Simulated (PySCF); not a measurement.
CH3O3Re, charge +2, singlet, at a GFN2-xTB geometry of the parent state (such geometries of metal compounds can be far from the true shape) (a state made from the parent by changing its charge) (core potentials on Re); TPSS/def2-SV(P) (PySCF).

Input for PySCF:
```python
from pyscf import gto, scf, dft

mol = gto.M(
    atom='''
Re    0.06874118   -0.12694771   -0.06206747
O     1.20409994    0.71141375   -0.92250863
O     0.49430691   -0.80148520    1.38573825
O    -1.28320559   -0.67670116   -0.83812129
C    -0.89001532    1.64363512    0.80360865
H    -0.15488768    2.19502798    1.39106321
H    -1.71349648    1.32519993    1.44394246
H    -1.26872215    2.27322082   -0.00246365
''',
    basis='def2-sv(p)',
    ecp={'Re': 'def2-sv(p)'},
    charge=2,
    verbose=5,
)

mf = dft.RKS(mol)
mf.xc = 'tpss'
mf.kernel()
mf.analyze()
```

The log (banner, timings and long lists left out):

```
PySCF version 2.14.0

[INPUT] verbose = 5
[INPUT] max_memory = 4000
[INPUT] num. atoms = 8
[INPUT] num. electrons = 46
[INPUT] charge = 2
[INPUT] spin (= nelec alpha-beta = 2S) = 0
[INPUT] symmetry False subgroup None
[INPUT] Mole.unit = angstrom
[INPUT] Symbol           X                Y                Z      unit          X                Y                Z       unit  Magmom
[...]
[INPUT] ---------------- BASIS SET ----------------
[INPUT] l, kappa, [nprim/nctr], expnt,             c_1 c_2 ...
[INPUT] Re
[...]
                                12.324075         1.9371421121
[...]
                                6.350206          -0.76096056536
                                1.3311713455      0.53252276765
                                0.62659600547     0.5148304504
[...]
                                1.8487943286      0.18067495215
                                0.78702048429     0.45160766937
                                0.32069843172     0.432612362657
[...]
[INPUT] O
[...]
                                340.87010191      -0.03989003923
                                77.363135167      -0.17853911985
                                21.47964494       -0.46427684959
                                6.6589433124      -0.44309745172
[...]
                                3.863550544       0.23094120765
                                1.0480920883      0.51375311064
[...]
[INPUT] H
[...]
                                1.9622572         0.13796524
                                0.44453796        0.47831935
[...]
[INPUT] C
[...]
                                186.29004992      0.040638409211
                                42.251176346      0.18025593888
                                11.676557932      0.46315121755
                                3.5930506482      0.44087173314
[...]
                                2.0103545142      0.21117025112
                                0.54771004707     0.51328172114
[...]
nuclear repulsion = 229.098609107768
number of shells = 41
number of NR pGTOs = 158
number of NR cGTOs = 87
basis = def2-sv(p)
ecp = {'Re': 'def2-sv(p)'}

******** <class 'pyscf.dft.rks.RKS'> ********
method = RKS
initial guess = minao
damping factor = 0
level_shift factor = 0
DIIS = <class 'pyscf.scf.diis.CDIIS'>
diis_start_cycle = 1
diis_space = 8
diis_damp = 0
SCF conv_tol = 1e-09
SCF conv_tol_grad = None
SCF max_cycles = 50
direct_scf = True
direct_scf_tol = 1e-13
XC library pyscf.dft.libxc version 7.1.2
    S. Lehtola, C. Steigemann, M. J. T. Oliveira, and M. A. L. Marques,  SoftwareX 7, 1–5 (2018)
XC functionals = tpss
    J. Tao, J. P. Perdew, V. N. Staroverov, and G. E. Scuseria,  Phys. Rev. Lett. 91, 146401 (2003)
    J. P. Perdew, J. Tao, V. N. Staroverov, and G. E. Scuseria,  J. Chem. Phys. 120, 6898 (2004)
    J. Tao, J. P. Perdew, V. N. Staroverov, and G. E. Scuseria,  Phys. Rev. Lett. 91, 146401 (2003)
    J. P. Perdew, J. Tao, V. N. Staroverov, and G. E. Scuseria,  J. Chem. Phys. 120, 6898 (2004)
radial grids:
    Treutler-Ahlrichs [JCP 102, 346 (1995); DOI:10.1063/1.469408] (M4) radial grids

becke partition: Becke, JCP 88, 2547 (1988); DOI:10.1063/1.454033
pruning grids: <function nwchem_prune>
grids dens level: 3
symmetrized grids: False
atomic radii adjust function: <function treutler_atomic_radii_adjust>
small_rho_cutoff = 0
Set gradient conv threshold to 3.16228e-05
Initial guess from minao.
Density of valence part of ANO basis will be used as initial guess for Re
atom Re rad-grids = 100, ang-grids = [ 50  50  50  50  50  50  50  50  50  50  50  50  50  50  50  50  50  50
  50  50  50  50  50  50  50  50  50  50  86  86  86  86  86  86  86  86
  86  86  86  86  86  86  86  86 350 350 350 350 350 350 350 350 350 350
 350 434 434 434 434 434 434 434 434 434 434 434 434 434 434 434 434 434
 434 434 434 434 434 434 350 350 350 350 350 350 350 350 350 350 350 350
 350 350 350 350 350 350 350 350 350 350]
atom O rad-grids = 75, ang-grids = [ 50  50  50  50  50  50  50  50  50  50  50  50  50  50  50  50  50  50
  50  50  50  50  50  86  86  86  86  86  86  86  86  86 266 266 266 266
 266 266 266 302 302 302 302 302 302 302 302 302 302 302 302 302 302 302
 302 302 302 302 302 266 266 266 266 266 266 266 266 266 266 266 266 266
 266 266 266]
atom C rad-grids = 75, ang-grids = [ 50  50  50  50  50  50  50  50  50  50  50  50  50  50  50  50  50  50
  50  50  50  50  86  86  86  86  86  86  86  86  86  86 266 266 266 266
 266 266 302 302 302 302 302 302 302 302 302 302 302 302 302 302 302 302
 302 302 302 302 266 266 266 266 266 266 266 266 266 266 266 266 266 266
 266 266 266]
atom H rad-grids = 50, ang-grids = [ 50  50  50  50  50  50  50  50  50  50  50  50  50  50  50  86  86  86
  86 266 266 266 266 266 302 302 302 302 302 302 302 302 302 302 302 302
 302 266 266 266 266 266 266 266 266 266 266 266 266 266]
tot_boxes 2548, boxes in each direction [12 12 11]
Padding 0 grids
tot grids = 110096
nelec by numeric integration = 47.031838727274554
E1 = -925.0150948775358  E2 = 364.2939381625359  Ecoul = 404.3888286841308  Exc = -40.09489052159491
init E= -331.622547607232
cond(S) = 581.8747682213223
[...]
  mo_energy =
[-1.93741324e+01 -1.93739999e+01 -1.93739980e+01 -1.03041851e+01
 -3.43598438e+00 -2.05663998e+00 -2.05663978e+00 -2.00956144e+00
 -1.26414916e+00 -1.21917446e+00 -1.21917360e+00 -9.10913047e-01
 -7.57367278e-01 -7.57365521e-01 -7.23140816e-01 -7.22330986e-01
 -7.22329941e-01 -6.67021428e-01 -6.56835227e-01 -6.48500213e-01
 -6.48497111e-01 -6.33573482e-01 -6.33571988e-01 -5.75335164e-01
 -3.88056633e-01 -3.88055601e-01 -3.21659799e-01 -2.54812316e-01
 -2.54811607e-01 -1.93364540e-01 -1.34231082e-01 -1.18308188e-01
 -1.18307144e-01 -8.48874409e-02 -8.48838009e-02 -4.40919083e-02
  2.80216120e-02  8.51928131e-02  8.52043809e-02  1.02044597e-01
  1.02049150e-01  1.20792782e-01  2.63775731e-01  2.86752998e-01
  2.86760023e-01  3.46831086e-01  4.21018232e-01  4.21019856e-01
  4.65276720e-01  6.20377628e-01  6.80834686e-01  6.80834995e-01
[...]
SCF not converged.
Total Energy =                        -342.386430860855285
[...]
2 O 3px         -0.06166   0.00055   0.03156   0.05183  -0.03542
2 O 3py         -0.03226  -0.00662  -0.04497  -0.08517  -0.00752
2 O 3pz          0.00030  -0.01287   0.10696   0.18166  -0.01369
2 O 3dxy        -0.12615   0.20891   0.05344   0.15885  -0.04451
2 O 3dyz         0.32804   0.12732   0.33639   0.42090   0.04560
2 O 3dz^2       -0.04413  -0.06511  -0.36431  -0.45127   0.03192
2 O 3dxz         0.59285  -0.07467  -0.21213  -0.25324   0.17063
2 O 3dx2-y2      0.25645   0.12734   0.01987   0.08739   0.05298
3 O 1s          -0.00066   0.00037   0.00058  -0.00105  -0.00149
3 O 2s           0.01042  -0.00586   0.00562   0.00734   0.01072
3 O 3s           0.00984   0.00193  -0.09342   0.08359   0.11449
3 O 2px          0.01042  -0.00318   0.00385   0.00655   0.00858
3 O 2py          0.00874   0.00077   0.00222   0.00336   0.00287
3 O 2pz          0.00328  -0.01044   0.00259   0.00200   0.00601
3 O 3px          0.00566  -0.01911  -0.08992   0.10985   0.13675
3 O 3py         -0.02546  -0.02830  -0.03160   0.05384   0.04710
3 O 3pz          0.02973   0.04925  -0.05222   0.03620   0.09921
3 O 3dxy        -0.24616  -0.30183  -0.24474   0.26758   0.20629
3 O 3dyz        -0.22514   0.10840  -0.08644   0.13760   0.18253
3 O 3dz^2        0.28630   0.35484   0.06868  -0.17055  -0.05037
3 O 3dxz         0.09250   0.45368  -0.33384   0.18948   0.45390
3 O 3dx2-y2     -0.02158  -0.06007  -0.26571   0.21384   0.26632
4 C 1s           0.00000  -0.00001   0.00006  -0.00000  -0.00000
4 C 2s           0.00016   0.00015   0.00389  -0.00011  -0.00003
4 C 3s          -0.00343  -0.00215   0.03451  -0.00065  -0.00054
4 C 2px         -0.00225   0.00066   0.00033  -0.00173  -0.00504
4 C 2py         -0.00156  -0.00116  -0.00073   0.00173  -0.00306
4 C 2pz         -0.00005   0.00238  -0.00055  -0.00542   0.00063
4 C 3px         -0.01863   0.00731   0.00575   0.00312   0.00366
4 C 3py         -0.00810  -0.00616  -0.01532  -0.00025   0.00133
4 C 3pz         -0.00090   0.02333  -0.00514   0.00507   0.00107
4 C 3dxy         0.00474   0.01320  -0.00689   0.01426   0.02801
4 C 3dyz        -0.01200   0.00836   0.00793   0.03027   0.00133
4 C 3dz^2        0.00133  -0.02293  -0.00215   0.04182  -0.00471
4 C 3dxz        -0.02337  -0.00717  -0.00415  -0.01342   0.01163
4 C 3dx2-y2     -0.01126   0.00828  -0.00537   0.00287  -0.04650
5 H 1s           0.00241  -0.00141  -0.00105   0.00159   0.00225
5 H 2s           0.00866  -0.00476  -0.00531   0.01425   0.01915
6 H 1s          -0.00245  -0.00149  -0.00109   0.00121  -0.00249
6 H 2s          -0.00855  -0.00516  -0.00675   0.00957  -0.01949
7 H 1s          -0.00006   0.00276  -0.00120  -0.00272   0.00024
7 H 2s          -0.00071   0.00926  -0.00686  -0.02353   0.00130
               #86       #87
0 Re 5s         -0.26261  -0.03532
0 Re 6s          0.04650   0.00425
0 Re 7s          0.04232   0.00900
0 Re 8s          0.03008   0.46650
0 Re 9s          0.00823   0.83557
0 Re 10s         0.88723  -0.13670
0 Re 5px        -0.00005   0.00000
0 Re 5py         0.00010  -0.00000
0 Re 5pz         0.00005  -0.00000
0 Re 6px         0.01128   0.00497
0 Re 6py        -0.03503  -0.02468
0 Re 6pz        -0.01209  -0.00656
0 Re 7px         0.00856   0.00540
0 Re 7py        -0.03332  -0.02917
0 Re 7pz        -0.01002  -0.00739
0 Re 5dxy        0.00279   0.00079
0 Re 5dyz       -0.00314  -0.00089
0 Re 5dz^2       0.00419   0.00119
0 Re 5dxz        0.00641   0.00182
0 Re 5dx2-y2     0.00579   0.00165
0 Re 6dxy        0.00087   0.00371
0 Re 6dyz       -0.00019  -0.00262
0 Re 6dz^2       0.00148   0.00591
0 Re 6dxz        0.04300   0.03729
0 Re 6dx2-y2    -0.03874  -0.03358
1 O 1s          -0.00010   0.00003
1 O 2s           0.02197   0.00616
1 O 3s           0.12671   0.09289
1 O 2px         -0.04006  -0.01078
1 O 2py         -0.03003  -0.00813
1 O 2pz          0.03033   0.00816
1 O 3px         -0.09317  -0.06536
1 O 3py         -0.07450  -0.05116
1 O 3pz          0.06934   0.04851
1 O 3dxy        -0.00392   0.01476
1 O 3dyz         0.00276  -0.01130
1 O 3dz^2        0.00158  -0.00181
1 O 3dxz         0.00469  -0.01400
1 O 3dx2-y2      0.00036   0.00501
2 O 1s          -0.00010   0.00003
2 O 2s           0.02198   0.00616
2 O 3s           0.12339   0.08977
2 O 2px         -0.01490  -0.00400
2 O 2py          0.02359   0.00632
2 O 2pz         -0.05146  -0.01388
2 O 3px         -0.03590  -0.02591
2 O 3py          0.04559   0.03109
2 O 3pz         -0.12658  -0.08845
2 O 3dxy         0.00258  -0.00297
2 O 3dyz         0.00343  -0.01474
2 O 3dz^2       -0.00497   0.01570
2 O 3dxz        -0.00152   0.00997
2 O 3dx2-y2      0.00154  -0.00114
3 O 1s          -0.00010   0.00003
3 O 2s           0.02198   0.00616
3 O 3s           0.12234   0.08880
3 O 2px          0.04808   0.01297
3 O 2py          0.01917   0.00513
3 O 2pz          0.02734   0.00735
3 O 3px          0.11768   0.08197
3 O 3py          0.03535   0.02399
3 O 3pz          0.06507   0.04610
3 O 3dxy        -0.00211   0.01149
3 O 3dyz        -0.00324   0.00488
3 O 3dz^2        0.00243  -0.00329
3 O 3dxz        -0.00396   0.01620
3 O 3dx2-y2     -0.00351   0.01190
4 C 1s          -0.00002  -0.00002
4 C 2s           0.00808   0.00241
4 C 3s           0.08752   0.04795
4 C 2px          0.01299   0.00380
4 C 2py         -0.02400  -0.00702
4 C 2pz         -0.01173  -0.00343
4 C 3px          0.04189   0.02340
4 C 3py         -0.06927  -0.03564
4 C 3pz         -0.03742  -0.02075
4 C 3dxy        -0.00541  -0.00495
4 C 3dyz         0.00481   0.00440
4 C 3dz^2       -0.00199  -0.00182
4 C 3dxz        -0.00264  -0.00239
4 C 3dx2-y2     -0.00310  -0.00284
5 H 1s           0.00243   0.00111
5 H 2s          -0.00778   0.00023
6 H 1s           0.00243   0.00111
6 H 2s          -0.00610   0.00186
7 H 1s           0.00243   0.00111
7 H 2s          -0.00731   0.00066

WARN: System has nonzero charge 2; the dipole moment is origin-dependent.
Location of origin: [0. 0. 0.]

Dipole moment(X, Y, Z, Debye): -6.59985, 10.66191,  4.57316
```

The run did not converge; its last values are not results.
